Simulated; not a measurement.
Values are calculated unless marked as measured or tabulated.
Ionisation of neutral hassium, [Rn] 5f14 6d6 7s2, to Hs+, [Rn] 5f14 6d5 7s2, under several functionals. Non-relativistic Kohn-Sham, spin-polarised, spherical densities, point nucleus; open shells are filled with parallel spins first (spin-orbit coupling, left out, can overturn this in heavy ions); a radial shooting solver on a logarithmic mesh with Libxc functionals.

| functional | E(Hs) (hartree) | Exc (hartree) | IE (eV) | -e(HOMO) (eV) | <r> HOMO (bohr) | IE error (eV) |
|---|---|---|---|---|---|---|
| Wu-Cohen GGA | -37558.0238 | -565.3212 | 11.407 | 4.114 | 3.762 | +3.807 |
| RPBE | -37559.7569 | -567.0680 | 11.180 | 4.001 | 3.833 | +3.580 |
| revTPSS | -37556.2010 | -563.4718 | 11.235 | 4.033 | 3.799 | +3.635 |
| exchange-only B88 | -37554.2915 | -561.5439 | 10.066 | 3.371 | 3.958 | +2.466 |
| exchange-only PBE | -37552.1824 | -559.4158 | 10.065 | 3.387 | 3.978 | +2.465 |
| BLYP | -37560.2776 | -567.5743 | 11.336 | 4.116 | 3.774 | +3.736 |
| OLYP | -37572.5705 | -580.1942 | 11.062 | 3.817 | 3.874 | +3.462 |
| LDA (Slater exchange, Perdew-Wang correlation) | -37547.1148 | -554.3395 | 11.746 | 4.362 | 3.739 | +4.146 |
| B86b exchange with PBE correlation | -37560.9406 | -568.2578 | 11.344 | 4.114 | 3.786 | +3.744 |
| XLYP | -37561.5503 | -568.8553 | 11.357 | 4.136 | 3.781 | +3.757 |

NIST Atomic Spectra Database: 7.6 eV (semi-empirical). Closest: exchange-only PBE. The Delta-SCF values span 1.68 eV, the total energies 25.46 hartree. The highest occupied level is 7s. Relativity is left out here, which matters for elements this heavy. Open shells are spherical and high-spin; term and fine-structure splittings are not resolved.

Time and hardware: 20 timed runs behind this needed 0.3 to 0.54 s of wall time each (median 0.44 s), on one thread (processor not recorded).
